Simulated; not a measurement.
Neutral radium: order these configurations by energy. Calculated with a radial shooting solver on a logarithmic mesh with Libxc functionals: scalar-relativistic Kohn-Sham, PBEsol, spin-polarised, spherical densities, finite nucleus; Fermi nuclear charge, rms radius of each element as measured or else 0.836 A^(1/3) + 0.57 fm. Open shells are filled with parallel spins first. [Rn] 5f1 7s1; [Rn] 6d1 7s1; [Rn] 7s1 7p1; [Rn] 7s2.

Answer. From the lowest, in eV above it: [Rn] 7s2 0.000; [Rn] 6d1 7s1 1.515; [Rn] 7s1 7p1 1.942; [Rn] 5f1 7s1 4.223.

Time and hardware: 4 timed runs behind this needed 0.25 to 2.7 s of wall time each, on one thread (processor not recorded).
